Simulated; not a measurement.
A set of 12 reactions (substitution), with CCSD(T)/CBS values in kJ/mol:

```
                                                                              reaction     ΔE
            `C#[C][Al]([CH3])[CH3]` + `C[SiH](O)S` → `CO[SiH](C)S` + `C#[C][AlH][CH3]`  102.7
                                              `CC(O)S` + `B[SeH]` → `B[Se]C(C)O` + H₂S  -20.7
      `Cc1cccnc1C` + `C[O][Sn]([OH])([F])[F]` → `C[O][Sn]([F])([F])[O]C` + `Cc1cccnc1`   79.0
                           `[CH3][AlH][CH]=O` + `CB(C)O` → `CB(C)OC=O` + `[CH3][AlH2]`  -18.7
                                     `C/N=C\[Se]C` + `FC1BN1` → `CN1BC1F` + `C[Se]C=N`    2.8
                                         `C[SiH2]CF` + `N=CO` → `O/C=N/CF` + `C[SiH3]`   14.2
`BCB(C)Cl` + `[NH]=[Ta]([NH2])([NH2])[NH2]` → `C[N]=[Ta]([NH2])([NH2])[NH2]` + `BCBCl`   71.9
                                        `NC([SiH3])[SeH]` + H–F → `NC(F)[SiH3]` + H₂Se   17.0
                               `ClC1[SiH2][SiH2]1` + CH₃OH → `COC1[SiH2][SiH2]1` + HCl  -10.2
                                             `BC1C[SiH2]1` + NH₃ → `NC1C[SiH2]1` + BH₃  150.5
         `C#[C][Al]([CH3])[CH3]` + `[SiH3][SeH]` → `C#C[Se][SiH3]` + `[CH3][AlH][CH3]`  110.9
                        `[CH3][Ga]([CH3])[NH2]` + `FCSS` → `CSSCF` + `[CH3][GaH][NH2]`   30.8
```

Gas-phase electronic energies from the program, PBE0-D4/def2-TZVP geometries. CCSD(T)/CBS adds triple-zeta CCSD(T) − MP2 to the extrapolated MP2 energy (def2 sets, frozen cores). This one scheme is used for every species. Double bonds are as drawn, so ΔE can hold a change between cis and trans. DFT in def2-TZVPP. Elements past krypton have def2 core potentials. For Ga, Se, Sn, Ta outer-core shells are correlated without core-valence functions, which leaves a few kJ/mol of doubt a bond. Scalar relativity is left out up to krypton. One conformer a species, not always the lowest. Close contacts that the SMILES don't draw, and that count in the energies: H···Si 1.61 Å in `ClC1[SiH2][SiH2]1`.

**Question.** Give the mean, mean absolute and largest difference (level minus CCSD(T)/CBS, kJ/mol) for: PBE-D4, r2SCAN-D4, ωB97X-V, ωB97M-V, PBE, r2SCAN, PBE0, HF/def2-TZVPP, CCSD/def2-TZVPP, HF/def2-QZVPP, MP2/def2-QZVPP, HF/CBS(def2), MP2/CBS(def2), CCSD/CBS(def2). (An estimate is asked.)

**Answer.** The calculation gave: 
| level | mean | mean absolute | largest |
| --- | --- | --- | --- |
| PBE-D4 | -3.9 | 5.5 | -13.4 |
| r2SCAN-D4 | -4.0 | 6.1 | -20.2 |
| ωB97X-V | -7.1 | 8.0 | -22.9 |
| ωB97M-V | -1.9 | 4.4 | -18.4 |
| PBE | -4.4 | 5.8 | -21.3 |
| r2SCAN | -4.0 | 6.1 | -22.0 |
| PBE0 | -3.9 | 5.0 | -17.7 |
| HF/def2-TZVPP | -12.5 | 15.8 | -36.9 |
| CCSD/def2-TZVPP | -3.3 | 3.9 | -8.9 |
| HF/def2-QZVPP | -12.4 | 15.8 | -36.5 |
| MP2/def2-QZVPP | 1.3 | 4.2 | 12.2 |
| HF/CBS(def2) | -12.4 | 15.8 | -36.4 |
| MP2/CBS(def2) | 2.4 | 4.4 | 14.0 |
| CCSD/CBS(def2) | -0.7 | 1.8 | -5.7 |

The largest T1 diagnostic in the set is 0.018, for `[NH]=[Ta]([NH2])([NH2])[NH2]` (customary mark 0.02).

CCSD(T)/CBS is a level of theory with its own doubt, and the functionals carry their triple-zeta basis error, so these figures describe this set and don't rank the functionals.

Wall times of runs on species here (2 to 17 atoms): PBE-D4/def2-TZVPP single point (47 runs), 0.2 to 17 s each on 2 to 4 threads, plus one NVIDIA H100 GPU for 6 of the runs; r2SCAN-D4/def2-TZVPP single point (47 runs), 0.45 to 19 s each on 2 to 4 threads, plus one NVIDIA H100 GPU for 6 of the runs; wB97X-V/def2-TZVPP single point (47 runs), 0.4 to 25 s each on 2 to 4 threads, plus one NVIDIA H100 GPU for 6 of the runs; wB97M-V/def2-TZVPP single point (47 runs), 0.55 to 32 s each on 2 to 4 threads, plus one NVIDIA H100 GPU for 6 of the runs; PBE0-D4/def2-TZVP relaxation (47 runs), 0.6 s to 4 min each on 2 to 4 threads, plus one NVIDIA H100 GPU for 7 of the runs; PBE0-D4/def2-TZVP vibrational analysis (39 runs), 1.2 s to 9.2 min each on 2 to 4 threads, plus one NVIDIA H100 GPU for 4 of the runs. They ran on various AMD EPYC, Arm Neoverse and Intel Xeon processors (where recorded). Some hosts and some GPUs were shared, and the program was a development build.
